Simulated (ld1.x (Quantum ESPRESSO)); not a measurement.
PBEsol TM dataset for praseodymium (Pr), scalar-relativistic all-electron reference.

```
Element                 : Pr
Generator               : ld1.x (Quantum ESPRESSO) 7.5
Type                    : norm-conserving Troullier–Martins (Kleinman–Bylander form)
Functional              : PBEsol
Relativity              : scalar-relativistic
Frozen core             : [Kr] 4d10
Valence charge          : 13
Reference configuration : 4f3 5s2 5p6 5d0 6s2 6p0
Partial waves           : 5s (bound): rc 2.20 bohr; 5d (bound, empty): rc 3.20 bohr; 4f (bound): rc 1.40 bohr; 5p (bound): rc 3.00 bohr
Local potential         : the p channel
Core correction         : Bessel-smoothed model core inside 0.90 bohr
```

Occupied shells without a wave of their own: 6s. They enter only through the test configuration that unscreens the potential, and ld1.x also counts them in the model core charge.

All-electron outer shells of the reference configuration (PBEsol, scalar-relativistic, ld1.x):

```json
{"shell": "4p", "level (eV)": "-214.97", "outermost node (bohr)": "0.32", "outermost maximum (bohr)": "0.60"}
{"shell": "4d", "level (eV)": "-110.40", "outermost node (bohr)": "0.30", "outermost maximum (bohr)": "0.64"}
{"shell": "5s", "level (eV)": "-39.05", "outermost node (bohr)": "0.74", "outermost maximum (bohr)": "1.35"}
{"shell": "5p", "level (eV)": "-21.48", "outermost node (bohr)": "0.79", "outermost maximum (bohr)": "1.53"}
{"shell": "6s", "level (eV)": "-3.48", "outermost node (bohr)": "1.81", "outermost maximum (bohr)": "3.85"}
{"shell": "5d", "level (eV)": "-2.04", "outermost node (bohr)": "0.91", "outermost maximum (bohr)": "2.28"}
{"shell": "4f", "level (eV)": "-1.28", "outermost node (bohr)": "–", "outermost maximum (bohr)": "0.69"}
{"shell": "6p", "level (eV)": "-1.23", "outermost node (bohr)": "2.18", "outermost maximum (bohr)": "5.07"}
```

(1) Does this generation succeed?

Results:

(1) No. ld1.x (Quantum ESPRESSO) 7.5 stopped with "run_pseudo: Errors in PS-KS equation": the pseudo-atom solver did not find the valence states with the expected number of nodes, which is the usual sign of a ghost state. Before that it printed "Warning: n=4, l=3 expected 0 nodes, found 1".

The run behind this lasted 1.2 s of wall time on one thread (processor not recorded).
